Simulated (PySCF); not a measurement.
Choosing a molecule for a target property.

All species are isolated and taken at one optimised geometry, non-relativistic unless stated; the electronic structure was computed with PySCF and density fitting.

The conformers computed, where there is a choice (atom-mapped SMILES and torsion angles):
- `[CH2:1]=[C:2]=[C:3]=[CH:4][C:5](=[O:6])[N:7]([CH3:8])[CH3:9]`: C3–C4–C5–O6 23°, C4–C5–N7–C8 -174°
- `[CH3:1][CH2:2][P@H:3](=[O:4])[CH2:5][CH:6]([CH3:7])[CH3:8]`: C1–C2–P3–O4 -178°, C2–P3–C5–C6 169°, P3–C5–C6–C7 62°
- `[CH2:1]=[C:2]([CH3:3])[C@@H:4]1[CH2:5][CH2:6][O:7]1`: C1–C2–C4–C5 103°
- `[F:1][C:2]([F:3])([F:4])[CH2:5][C@H:6]([SiH3:7])[SiH2:8][PH2:9]`: F1–C2–C5–C6 -70°, C2–C5–C6–Si7 -169°, C5–C6–Si8–P9 46°, H–P9–Si8–C6 -101°, H–P9–Si8–C6 165°
- `[H]/[N:9]=[CH:8]\[C:7]#[C:6][CH2:5][C:2](=[CH2:1])[CH2:3][OH:4]`: C1–C2–C3–O4 -10°, C1–C2–C5–C6 113°, H–O4–C3–C2 -58°
- `[CH3:1]/[CH:2]=[C:3](\[F:4])[C:5](=[O:6])[O:7][CH2:8][C:9]#[N:10]`: C2–C3–C5–O6 2°, C3–C5–O7–C8 179°, C5–O7–C8–C9 -86°
- `[CH3:1][C:2]([CH3:3])=[C:4]=[P:5][CH2:6][OH:7]`: C4–P5–C6–O7 -32°, H–O7–C6–P5 50°

The conformers of `COCCPCOC` aren't listed.

Problem. Wanted: smallest rotational constant below 0.6 GHz (GFN2-xTB) and dipole moment below 3.7 D (PBE0/pcSseg-1), at GFN2-xTB geometries. Which candidate meets both?
A. `CC[P@H](=O)CC(C)C`
B. `C=C(C)[C@@H]1CCO1`
C. `FC(F)(F)C[C@H]([SiH3])[SiH2]P`
D. `C=C=C=CC(=O)N(C)C`

Solution. C. Computed values:
```
                      species  smallest rotational constant  dipole moment
FC(F)(F)C[C@H]([SiH3])[SiH2]P                     0.533 GHz         1.37 D
            C=C=C=CC(=O)N(C)C                     0.663 GHz         3.43 D
            CC[P@H](=O)CC(C)C                     0.817 GHz         3.87 D
            C=C(C)[C@@H]1CCO1                     1.676 GHz         2.17 D
```

Problem. Wanted: HOMO energy between -7.8 eV and -7 eV (PBE0/pcSseg-1) and HOMO–LUMO gap above 8 eV (PBE0/pcSseg-1), at GFN2-xTB geometries. Which candidate meets both?
A. `[H]/N=C\C#CCC(=C)CO`
B. `CC[P@H](=O)CC(C)C`
C. `COCCPCOC`
D. `CC(C)=C=PCO`
E. `C/C=C(\F)C(=O)OCC#N`
F. `N(C)(C)C(=O)C=C=C=C`
G. `C=C(C)[C@@H]1CCO1`

Solution. B. Computed values:
```csv
species,HOMO energy,HOMO–LUMO gap
C/C=C(\F)C(=O)OCC#N,-7.96 eV,6.25 eV
[H]/N=C\C#CCC(=C)CO,-7.71 eV,6.39 eV
CC[P@H](=O)CC(C)C,-7.47 eV,8.55 eV
C=C(C)[C@@H]1CCO1,-7.09 eV,7.64 eV
N(C)(C)C(=O)C=C=C=C,-6.88 eV,4.75 eV
CC(C)=C=PCO,-6.71 eV,5.49 eV
COCCPCOC,-6.38 eV,7.35 eV
```

Timing: 8 timed runs behind this (PBE0/pcSseg-1 NMR shielding; inputs of 16 to 23 atoms) took 16 s to 3 min of wall time each (median 94 s), on one thread of various Arm Neoverse and Intel Xeon processors (where recorded). Some hosts were shared, so the times are rough.
